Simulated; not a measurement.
The gradient vanishes at this geometry of H10Si5, silylcyclotetrasilane (SMILES [SiH3][SiH]1[SiH2][SiH2][SiH2]1), reached from a badly distorted start meant as its isomer cyclopentasilane.

```xyz
15

Si     2.5399    -1.1860     0.6365
Si    -0.0228     1.7833    -0.4534
Si    -2.2554     1.0544    -0.5614
Si    -1.5191    -0.9224     0.4765
Si     0.5995    -0.4910    -0.4641
H      3.7508    -0.6447    -0.0378
H      2.5100    -0.6891     2.0380
H      0.2602     2.3660     0.8892
H      0.5127     2.6952    -1.5004
H     -2.5947     0.7540    -1.9817
H     -3.3488     1.8661     0.0403
H     -2.2015    -2.2127     0.1864
H     -1.4521    -0.7298     1.9532
H      2.6300    -2.6712     0.6568
H      0.5912    -0.9720    -1.8781
```
Charge 0, spin multiplicity 1.

### Question
Minimum or saddle, according to PBE0/def2-TZVP, restricted?

### Answer
Minimum. Harmonic wavenumbers (cm⁻¹): 54, 84, 94, 112, 172, 291, 320, 377, 400, 419, 421, 438, 450, 490, 522, 528, 575, 634, 638, 681, 687, 722, 726, 871, 904, 908, 929, 936, 938, 2184, 2197, 2197, 2201, 2212, 2214, 2216, 2219, 2223, 2228. Another start of this set ends 8.66 kcal/mol lower at this level (the intended structure, SMILES [SiH2]1[SiH2][SiH2][SiH2][SiH2]1; C2).
